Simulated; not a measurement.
Reaction (redistribution): `O[SiH2][O][AlH2]` + `O=C(O[SiH3])[SiH2]F` → `O=[C]([AlH2])O[SiH3]` + `O[SiH2]O[SiH2]F`

Computed with an electronic-structure code on PBE0-D4/def2-TZVP structures; ΔE is electronic, products minus reactants. CCSD(T)/CBS adds triple-zeta CCSD(T) − MP2 to the extrapolated MP2 energy (def2 sets, frozen cores). One conformer a species, not always the lowest.

```
             level  ΔE (kJ/mol)
SCS-MP2/def2-TZVPP         28.2
   CCSD/def2-TZVPP         27.2
```

Q: What does CCSD(T)/CBS give? (An estimate is asked.)

A: the program gave: +26.6 kJ/mol. The listed levels differ from it by 1.6, 0.6 kJ/mol.

Largest T1 diagnostic among the species: 0.016.

In def2-TZVPP, CCSD(T) changes the Hartree–Fock value by +3.0 kJ/mol (the triples alone add +0.3 kJ/mol) and MP2 changes it by +4.5 kJ/mol.

CCSD(T)/CBS has its own doubt, a few kJ/mol and more with outer-core shells, so smaller differences from it don't rank the levels.

Wall-clock times of runs on species here: CCSD(T)/def2-TZVPP single point (4 runs), 81 s to 4.2 min each. They ran on 2 to 4 threads of Arm Neoverse V1 or Arm Neoverse V2. Shared hosts; development build.
